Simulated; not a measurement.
Species: Md XXXIII. Configuration: [Xe] 4f14 5d1. All-electron calculation, Dirac Kohn-Sham, PBE, spin-unpolarised, spherical densities, point nucleus; open shells are shared between the two j in proportion to 2j + 1. Program: a radial shooting solver on a logarithmic mesh with Libxc functionals.

Normalised radial functions P(r) = r R(r) (large component), r in bohr:

```
   r/bohr * 5s1/2, o 5p1/2, + 5d3/2 (the largest magnitude, 1.71, reaches the edge; | marks zero, & curves that meet)
0.0005648                             +o *
0.0007354                             +o *
0.0009576                             +o *
 0.001247                             +o  *
 0.001624                             +o   *
 0.002114                             + o  *
 0.002753                             + o  *
 0.003556                             + o   *
  0.00463                             +  o  *
 0.006029                             +   o*
 0.007851                             +   *o
  0.01022                             + *   o
  0.01331                             *+     o
  0.01733                         *   |+      o
  0.02239                      *      | +     o
  0.02916                     *       |   +  o
  0.03796                      *      |  o  +
  0.04943                          *o |        +
  0.06437                     o       |    *     +
  0.08382                  o          |         +*
   0.1091                     o       |     +   *
    0.141                           + *  o
   0.1836                * +          |             o
    0.239             *+              |              o
   0.3113                      +     *|o
   0.4053           o                 |        +         *
   0.5278  o                          |                     +    *
   0.6872          o                  |                  *   +
   0.8877                     o       |      *     +
    1.156                           o |*  +
    1.505                             &+
     1.96                             &
```

5s1/2: eigenvalue -1321.2 eV, 4 radial nodes at r = 0.0128, 0.0543, 0.141, 0.316 bohr, <r> = 0.526 bohr, 90 % of the charge inside 0.735 bohr. 5p1/2: eigenvalue -1235.3 eV, 3 radial nodes at r = 0.0443, 0.133, 0.315 bohr, <r> = 0.535 bohr, 90 % of the charge inside 0.752 bohr. 5d3/2: eigenvalue -978.18 eV, 2 radial nodes at r = 0.133, 0.352 bohr, <r> = 0.614 bohr, 90 % of the charge inside 0.869 bohr.

Timing: the run behind this took 0.16 s of wall time on one thread (processor not recorded).
